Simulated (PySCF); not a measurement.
## CH9BGeOSi

CH9BGeOSi is a small molecule, neutral, singlet. The structure, one conformer, was relaxed in the gas phase by PBE0-D3(BJ)/def2-SVP. No frequency run checks that it is a minimum.

SMILES: [CH3][GeH]([OH])[BH][SiH3]

Coordinates in Å:
```
Ge1    -0.905    0.596   -0.036
C2     -2.313   -0.681    0.381
O3     -0.641    0.348   -1.798
B4      0.851    0.283    0.998
Si5     2.515   -0.135   -0.050
H6     -1.413    2.048    0.192
H7     -3.171   -0.496   -0.281
H8     -2.636   -0.578    1.426
H9     -1.956   -1.706    0.212
H10     0.051    0.917   -2.152
H11     0.842    0.279    2.207
H12     3.810    0.010    0.685
H13     2.600    0.675   -1.309
H14     2.365   -1.573   -0.458
```

Shieldings: GIAO PBE0/pcSseg-1. Shifts are against computed references at the same level: C TMS (σ 184.4 ppm), H TMS (σ 31.27 ppm), Si TMS (σ 352.0 ppm). Core levels by delta-SCF with SCAN, pcX-2 on the ionised atom and pcseg-1 elsewhere, spin-free X2C (2p3/2 is the spin-free 2p value less a third of a first-order spin-orbit splitting); from the vacuum level, for chosen atoms.

(1) Give the shieldings and core levels atom by atom.

(2) By CAM-B3LYP/def2-SVPD (TDDFT singlets, Tamm-Dancoff triplets, ionisation by delta-SCF), where does absorption start, and what does vertical ionisation take?

Results:

(1) 
| atoms | bonded to | σ (ppm) | δ (ppm) | core level (eV) |
| --- | --- | --- | --- | --- |
| Ge1 | 1 B + 1 C + 1 O + 1 H | 1316.8 | - | - |
| C2 | 1 Ge + 3 H | 187.2 | -2.8 | 1s 290.24 |
| O3 | 1 Ge + 1 H | 334.8 | - | 1s 537.45 |
| B4 | 1 Ge + 1 Si + 1 H | -58.7 | - | - |
| Si5 | 1 B + 3 H | 449.9 | -97.9 | 2p3/2 106.45 |
| H6 | 1 Ge | 25.74 | 5.52 | - |
| H7 H8 H9 | 1 C | 30.76 | 0.51 | - |
| H10 | 1 O | 31.26 | 0.01 | - |
| H11 | 1 B | 16.95 | 14.32 | - |
| H12 H13 H14 | 1 Si | 27.25 | 4.02 | - |

Values are those of this one static structure, with the three H of a rotating XH3 group averaged; atoms that internal rotation interchanges would show their mean in an NMR spectrum.

Core levels of B4 are left out, their hole states being strongly spin-contaminated.

(2) The lowest singlet lies at 3.21 eV (f 0.001), the strongest of the first 6 at 6.45 eV (f 0.044), the lowest triplet at 2.53 eV; vertical ionisation takes 9.55 eV.

Shieldings and excitations lack spin-orbit coupling, which matters at and next to atoms heavier than Zn.

Cost: 3 timed runs behind this (inputs of 14 atoms) took 33 s to 2.6 min of wall time each, on one thread of Arm Neoverse V1. Among them: PBE0/pcSseg-1 NMR shielding, 33 s; TDDFT CAM-B3LYP/def2-SVPD, 2.6 min. The times give a sense of scale, and aren't a controlled comparison. The hosts were shared, so the times are rough.
